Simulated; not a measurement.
The structure below was handed to an optimiser as a first guess. Sb5, start arrangement: centred tetrahedron.

```xyz
5

Sb     0.0000     0.0000    -0.0055
Sb     0.0000     0.0000     2.7570
Sb     2.5968     0.0000    -0.9172
Sb    -1.2984     2.2489    -0.9172
Sb    -1.2984    -2.2489    -0.9172
```
Charge 0, spin multiplicity 2.

The numbers are results of B3LYP (VWN5)-D3(BJ)/def2-TZVP with def2 ECPs, unrestricted as run, not measurements.

After 22 energy evaluations the energy has fallen by 87.2 kcal/mol and the atoms rearrange to a network that is three-dimensional, 6 bonds (1 Sb with 1 neighbour, 1 Sb with 2 neighbours, 3 Sb with 3 neighbours). Against the start: No longer counted as bonds: Sb1–Sb2 (2.76 → 3.73 Å). Newly counted as bonds: Sb2–Sb3 (4.50 → 2.84 Å), Sb2–Sb5 (4.50 → 2.84 Å), Sb3–Sb5 (4.50 → 2.84 Å). The end point (Cs): minimum.

Final geometry:
```xyz
5

Sb    -0.5971     1.3425     0.4770
Sb     0.9639    -1.6386     2.0768
Sb     1.6843    -0.2736    -0.3048
Sb    -1.1764     2.0625    -2.1695
Sb    -0.8747    -1.4928    -0.0797
```

Another start of this set ends 19.0 kcal/mol lower at this level ([Sb]12[Sb]3[Sb]4[Sb]1[Sb]234; C4v). <S²> is 1.71 against 0.75 for a pure state, so the energy is that of a mixture of spin states. Spin–orbit coupling is left out, which matters for heavy atoms. The multiplicity was held at 2; other spin states were not compared, and one may lie lower. Bonds are judged by distance (1.2 times the sum of covalent radii, 1.32 for bridging hydrogen, 1.5 where pieces are held stiffly; atoms across a flat four-ring of two O, N, S or halogen bridges, and doubly bridged s-block atoms, are not joined).
